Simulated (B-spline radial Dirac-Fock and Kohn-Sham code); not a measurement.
# Auger decay of the N6 hole in Bk⁵⁺

System: berkelium as Bk⁵⁺ in the configuration [Rn] 5f6.

Calculated with a radial atomic solver, using a relativistic independent-particle model: LDA orbitals of the hole state, radiative multipoles to third order, Auger rates from the Coulomb interaction with a continuum orbital, Dirac-Fock energies. Kinetic energies are configuration averages from the vacuum level; the two-hole energies are estimated from single-hole states.

```
transition  kinetic energy (eV)  width (meV)  share (%)
   N6-O1O6                16.06         35.4        7.7
   N6-O3O4                34.62         41.3        9.0
   N6-O3O5                48.16         31.6        6.9
   N6-O2O6                93.98         33.6        7.3
   N6-O4O5                163.9         10.8        2.3
   N6-O3O6                172.3         52.5       11.4
   N6-O4O6                290.4         47.5       10.3
   N6-O5O6                301.6         70.5       15.3
   N6-O6O6                426.2         16.2        3.5
   N6-O6O7                427.9         26.8        5.8
```

The listed channels hold 79 % of the non-radiative rate. Summed by principal shells, of 0.460 eV in all: NOO 86.5 %, NOP 13.3 %.
